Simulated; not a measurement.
The numbers below are computed, except where a source is named.
Kinetic energies: the exact non-interacting value of the Kohn-Sham orbitals and orbital-free approximations, in hartree. Species: Cl2+ [Ne] 3s2 3p3; Rb [Kr] 5s1; B2+ [He] 2s1. Level of theory: non-relativistic Kohn-Sham, LDA (Slater exchange, Perdew-Wang correlation), spin-polarised, spherical densities, point nucleus (a radial shooting solver on a logarithmic mesh with Libxc functionals). Every spin shell is full or empty, so the densities are truly spherical. Functionals are evaluated on that one density, not self-consistently.

functional         Cl2+       Rb      B2+
exact           456.472  2933.95  23.0089
Thomas-Fermi     423.68   2763.3   20.709
TF + vW/9        453.97   2912.8   23.137
revAPBEK         459.33   2943.5   23.274
Perdew 92        454.03   2913.1   23.142
Pearson          449.60   2903.2   22.098
LKT              593.25   3564.8   35.924
PG1              567.06   3431.9   34.229
DePristo-Kress   456.76   2931.6   22.979
Ernzerhof        456.74   2922.5   23.777

Run times: 3 timed runs behind this needed 0.07 to 0.16 s of wall time each, on one thread (processor not recorded).
